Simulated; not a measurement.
Values are calculated unless marked as measured or tabulated.
Exchange energies: the exact (Fock) value of the Kohn-Sham orbitals and density-functional approximations, as 100 (|E| - |E exact|)/|E exact|, negative where the magnitude is too small. Species: Al+ [Ne] 3s2; Cu [Ar] 3d10 4s1; Ne [Ne]; Ba [Xe] 6s2; Lu3+ [Xe] 4f14. Code: a radial shooting solver on a logarithmic mesh with Libxc functionals. Model: non-relativistic Kohn-Sham, PBE, spin-polarised, spherical densities, point nucleus. Every spin shell is full or empty, so the densities are truly spherical. Functionals are evaluated on that one density, not self-consistently.

| functional | Al+ | Cu | Ne | Ba | Lu3+ |
|---|---|---|---|---|---|
| exact (hartree) | -17.8561 | -65.5486 | -12.0448 | -189.055 | -281.977 |
| LDA | -8.42 | -5.62 | -8.71 | -4.65 | -3.83 |
| PBEsol | -3.58 | -2.27 | -3.48 | -2.18 | -1.68 |
| revPBE | +0.06 | +0.29 | +0.43 | -0.30 | -0.04 |
| PW91 | -0.02 | +0.50 | +0.26 | 0.00 | +0.26 |
| OPTX | +0.04 | +1.11 | +0.30 | +1.33 | +1.97 |
| AM05 | -7.27 | -5.07 | -7.36 | -4.35 | -3.60 |
| B86b | +0.23 | +0.58 | +0.55 | -0.01 | +0.23 |
| r2SCAN | +0.08 | +0.34 | +0.42 | -0.14 | 0.00 |
| MS2 | +0.28 | +0.08 | +0.64 | -0.62 | -0.46 |
| TASK | -2.99 | -2.40 | -2.47 | -2.22 | -1.78 |
| MVS | -0.18 | +0.32 | +0.20 | +0.04 | +0.22 |

Time and hardware: 5 timed runs behind this took 0.12 to 0.32 s of wall time each (median 0.23 s), on one thread (processor not recorded).
